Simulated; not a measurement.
A set of 12 reactions (redistribution), with CCSD(T)/CBS values in kJ/mol:

```
                                                                                                                   reaction      ΔE
                            `[F][Ge]([F])([SH])[Cl]` + `[NH2][In]([F])[F]` → `[NH2][Ge]([F])([F])[Cl]` + `[F][In]([F])[SH]`   -56.1
`CB(Cl)OC(C)=O` + `C[B-]1(F)OC(C(F)(F)F)=CC(C(F)(F)F)=[O+]1` → `C[B-]1(Cl)OC(C(F)(F)F)=CC(C(F)(F)F)=[O+]1` + `CB(F)OC(C)=O`    -9.3
                      `[OH][Hf]([Cl])([Cl])[Cl]` + `C[O][Ga]([OH])[SH]` → `[SH][Hf]([Cl])([Cl])[Cl]` + `C[O][Ga]([OH])[OH]`    84.6
                                                       `[GeH3][SeH]` + `CC[SiH2][SiH2]F` → `C[Se][GeH3]` + `C[SiH2][SiH2]F`    -5.3
                                                `[CH3][AlH][NH][AlH2]` + `CS[SiH3]` → `[CH3][AlH][S][SiH3]` + `C[NH][AlH2]`     0.5
                                                                 `BOB1CO1` + `O[SiH2][SiH3]` → `B1CO1` + `BO[SiH](O)[SiH3]`   -21.2
                                         `[OH][Sn]([OH])([Cl])[Cl]` + `COB(Cl)Cl` → `C[O][Sn]([OH])([Cl])[Cl]` + `OB(Cl)Cl`     4.9
                                                      `OP[SiH3]` + `O[SiH2][SiH](Cl)Cl` → `O[SiH2]P[SiH3]` + `O[SiH](Cl)Cl`  -180.4
                                    `NC(F)([SiH3])[SiH3]` + `[CH3][In]([F])[F]` → `[CH3][In]([F])[SiH3]` + `NC(F)(F)[SiH3]`    68.9
                                                             `C[SiH]1C[Se]1` + `OC1(O)BC1` → `C1[SiH2][Se]1` + `COC1(O)BC1`    93.2
                                                 `[SiH3]N[SiH3]` + `O[SiH2][SiH](O)S` → `O[SiH2]N[SiH3]` + `O[SiH2][SiH2]S`   -15.2
                              `[CH3][Ge]([CH3])([Cl])[SeH]` + `[F][SbH][F]` → `[F][SbH][SeH]` + `[CH3][Ge]([CH3])([F])[Cl]`   -28.2
```

Program: an electronic-structure code. Geometries: PBE0-D4/def2-TZVP. ΔE: electronic, gas phase. CBS: MP2 limit from def2 TZ/QZ plus the TZ coupled-cluster correction, frozen cores. This one scheme is used for every species. DFT in def2-TZVPP. B3LYP here is the variant with VWN-RPA as its local correlation; programs differ in this. Elements past krypton have def2 core potentials. For Ga, Ge, Hf, In, Sb, Se, Sn outer-core shells are correlated without core-valence functions, which leaves a few kJ/mol of doubt a bond. Scalar relativity is left out up to krypton. Each species was taken in one conformer, which may not be the lowest.

Give the mean, mean absolute and largest difference (level minus CCSD(T)/CBS, kJ/mol) for: PBE-D4, r2SCAN-D4, B3LYP-D4, ωB97X-V, ωB97M-V, PBE, r2SCAN, HF/def2-TZVPP, MP2/def2-TZVPP, CCSD/def2-TZVPP, CCSD(T)/def2-TZVPP, HF/def2-QZVPP, MP2/CBS(def2), CCSD/CBS(def2). (Estimate.)

The calculation gave: 
| level | mean | mean absolute | largest |
| --- | --- | --- | --- |
| PBE-D4 | 1.2 | 4.6 | 16.1 |
| r2SCAN-D4 | -0.7 | 2.5 | -12.8 |
| B3LYP-D4 | 1.2 | 3.1 | 11.3 |
| ωB97X-V | 0.8 | 3.4 | 7.9 |
| ωB97M-V | 0.5 | 2.0 | -7.4 |
| PBE | 1.3 | 5.8 | -19.2 |
| r2SCAN | -0.7 | 2.9 | -14.1 |
| HF/def2-TZVPP | -1.8 | 8.2 | -17.8 |
| MP2/def2-TZVPP | -1.3 | 2.9 | -14.0 |
| CCSD/def2-TZVPP | -1.0 | 2.7 | -11.7 |
| CCSD(T)/def2-TZVPP | -1.1 | 2.1 | -9.0 |
| HF/def2-QZVPP | -1.4 | 7.5 | -17.2 |
| MP2/CBS(def2) | -0.2 | 4.0 | -12.1 |
| CCSD/CBS(def2) | 0.1 | 1.2 | 3.2 |

The largest T1 diagnostic in the set is 0.016, for `[NH2][In]([F])[F]` (customary mark 0.02).

CCSD(T)/CBS is a level of theory with its own doubt, and the functionals carry their triple-zeta basis error, so these figures describe this set and don't rank the functionals.

Wall times of runs on species here (4 to 20 atoms): PBE-D4/def2-TZVPP single point (48 runs), 1.1 to 14 s each on 2 to 11 threads, plus one NVIDIA H100 GPU for 5 of the runs; B3LYP-D4/def2-TZVPP single point (48 runs), 1.5 to 32 s each on 2 to 11 threads, plus one NVIDIA H100 GPU for 5 of the runs; wB97X-V/def2-TZVPP single point (48 runs), 3.2 to 41 s each on 2 to 11 threads, plus one NVIDIA H100 GPU for 5 of the runs; CCSD(T)/def2-QZVPP single point (4 runs), 4.7 s to 1.9 min each on one NVIDIA H100 GPU, with 2 threads; PBE0-D4/def2-TZVP relaxation (48 runs), 6.5 s to 3.1 min each on 2 to 11 threads, plus one NVIDIA H100 GPU for 9 of the runs; PBE0-D4/def2-TZVP vibrational analysis (29 runs), 24 s to 3.6 min each on 2 to 4 threads. They ran on various AMD EPYC, Arm Neoverse and Intel Xeon processors (where recorded). Some hosts and some GPUs were shared, and the program was a development build.
